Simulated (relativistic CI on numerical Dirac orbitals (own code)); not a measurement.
## Sensitivity of the levels of Lr⁴⁰⁺ to α and to the nuclear radius

Calculated at this level of theory: Dirac-Coulomb-Breit CI, separate exchange-only KLI orbitals for each configuration, derivatives by finite differences, unscaled Slater integrals, QED left out (own radial code, finite nucleus).

CI space (outside the closed core [Kr] 4d10 4f14): 5s2.5p, 5s.5p2, 5s2.5d, 5p3, 5s2.5f, 5s.5p.5d, 5s.5p.5f, 5p.5d2. Levels of other configurations are missing.

With x = (α/α₀)² − 1 an excitation energy changes as ω = ω₀ + qx; K = 2q/ω₀ is the relative enhancement. Terms are leading LS components, so labels can repeat. The field-shift factor is F = δν/δ⟨r²⟩ for the transition from the lowest level.

Lowest level 5s2.5p 2P°_1/2.

| Level | ω₀ (cm⁻¹) | q (cm⁻¹) | K | F (GHz/fm²) |
| --- | --- | --- | --- | --- |
| 5s.5p2 4P_1/2 | 755478 | 219200 | 0.58 | -10400 |
| 5s2.5p 2P°_3/2 | 1243634 | 1.947e+06 | 3.13 | -2100 |
| 5s.5p2 4P_3/2 | 1903837 | 2.151e+06 | 2.26 | -12400 |
| 5s.5p2 2D_5/2 | 1964191 | 2.157e+06 | 2.2 | -12300 |
| 5s.5p2 2D_3/2 | 2043021 | 2.139e+06 | 2.09 | -12100 |
| 5s.5p2 2P_1/2 | 2053316 | 2.13e+06 | 2.07 | -12300 |
| 5s2.5d 2D_3/2 | 2438024 | 2.009e+06 | 1.65 | -2200 |
| 5s2.5d 2D_5/2 | 2653616 | 2.264e+06 | 1.71 | -2110 |
| 5p3 2P°_3/2 | 2785486 | 2.369e+06 | 1.7 | -22300 |
| 5s.5p.5d 4F°_3/2 | 3042876 | 2.226e+06 | 1.46 | -12400 |
| 5s.5p.5d 4F°_5/2 | 3098017 | 2.24e+06 | 1.45 | -12300 |
| 5s.5p.5d 4D°_1/2 | 3178245 | 2.223e+06 | 1.4 | -12300 |
| 5s.5p2 4P_5/2 | 3185512 | 4.075e+06 | 2.56 | -14300 |
| 5s.5p.5d 4D°_3/2 | 3186387 | 2.225e+06 | 1.4 | -12400 |
| 5s.5p2 2S_1/2 | 3295396 | 4.082e+06 | 2.48 | -14400 |
| 5s.5p2 2P_3/2 | 3314507 | 4.058e+06 | 2.45 | -14200 |
| 5s.5p.5d 4P°_5/2 | 3314629 | 2.453e+06 | 1.48 | -12300 |
| 5s.5p.5d 4F°_7/2 | 3359025 | 2.472e+06 | 1.47 | -12300 |
| 5s.5p.5d 2F°_5/2 | 3393941 | 2.462e+06 | 1.45 | -12300 |
| 5s.5p.5d 2D°_3/2 | 3406549 | 2.472e+06 | 1.45 | -12700 |
| 5p3 4S°_3/2 | 4000289 | 4.275e+06 | 2.14 | -24500 |
| 5p3 2D°_5/2 | 4009943 | 4.216e+06 | 2.1 | -23600 |
| 5s2.5f 2F°_5/2 | 4037277 | 2.388e+06 | 1.18 | -2680 |

At this charge energies of transitions that change n are usually good to better than 1 %, and those within a shell (Δn = 0) to a few per cent.
